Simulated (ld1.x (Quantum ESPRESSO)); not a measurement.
An all-electron radial function and its pseudo partner (Cm (Z = 96))

Columns: radius, all-electron u(r) and pseudo u(r) of the 7p shell (level -1.18 eV) of curium in the configuration [Rn] 5f7 6d1 7s2 7p0; LDA (PZ), scalar-relativistic, TM semilocal scheme, ld1.x (Quantum ESPRESSO) 7.5.

| r (bohr) | all-electron | pseudo |
| --- | --- | --- |
| 0.192 | 0.0442 | -0.0014 |
| 0.385 | -0.0221 | -0.0056 |
| 0.578 | -0.1124 | -0.0126 |
| 0.770 | -0.0207 | -0.0221 |
| 0.962 | 0.1003 | -0.0340 |
| 1.155 | 0.1734 | -0.0483 |
| 1.348 | 0.1896 | -0.0647 |
| 1.540 | 0.1636 | -0.0831 |
| 1.732 | 0.1121 | -0.1036 |
| 1.925 | 0.0475 | -0.1263 |
| 2.118 | -0.0214 | -0.1514 |
| 2.310 | -0.0888 | -0.1788 |
| 2.502 | -0.1520 | -0.2089 |
| 2.695 | -0.2096 | -0.2416 |
| 2.888 | -0.2607 | -0.2760 |
| 3.080 | -0.3048 | -0.3107 |
| 3.272 | -0.3425 | -0.3440 |
| 3.465 | -0.3741 | -0.3743 |
| 3.658 | -0.4000 | -0.4000 |
| 3.850 | -0.4204 | -0.4204 |
| 4.043 | -0.4361 | -0.4361 |
| 4.235 | -0.4473 | -0.4473 |
| 4.428 | -0.4547 | -0.4547 |
| 4.620 | -0.4586 | -0.4586 |
| 4.812 | -0.4594 | -0.4594 |
| 5.005 | -0.4577 | -0.4577 |

(1) How many radial nodes do the two functions have?

(2) At about which radius was the pseudo-wave matched?

(3) Is the pseudo-wave norm-conserving?

## Answers

(1) The all-electron 7p function has n − l − 1 = 5 (the table is too coarse to show those close to the nucleus); the pseudo-wave has 0, since the states of the same l below it are removed with the core.

(2) 3.85 bohr. The columns agree to 0.0005 from 3.46 bohr on; several derivatives are matched, so the curves merge somewhat inside the radius.

(3) Yes: the TM semilocal scheme keeps the norm inside the radius equal to the all-electron one, which fixes the energy derivative of the logarithmic derivative at the level.

Timing: the run behind this took 4.5 s of wall time on one thread (processor not recorded).
